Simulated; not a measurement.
Species: H. Configuration: 2p1 (not the ground configuration). All-electron calculation, scalar-relativistic Kohn-Sham, r2SCAN, spin-polarised, spherical densities, finite nucleus; open shells are filled with parallel spins first; meta-GGA in the generalised Kohn-Sham scheme; Gaussian nuclear charge, rms radius 0.8783 fm. Program: a radial shooting solver on a logarithmic mesh with Libxc functionals.

X-ray form factor f0, the Fourier transform of the density (f0(0) = 1):

| sin(theta)/lambda (1/angstrom) | f0 (electrons) |
|---|---|
| 0.05 | 0.560 |
| 0.1 | 0.102 |
| 0.15 | -0.009 |
| 0.2 | -0.013 |
| 0.25 | -0.007 |
| 0.3 | -0.004 |
| 0.4 | -0.001 |
| 0.5 | 0.000 |
| 0.6 | 0.000 |
| 0.8 | 0.000 |
| 1 | 0.000 |
| 1.25 | 0.000 |
| 1.5 | 0.000 |
| 2 | 0.000 |

The run behind this needed 0.11 s on one thread of Arm Neoverse N1. The host was shared with other jobs, which can slow a run.
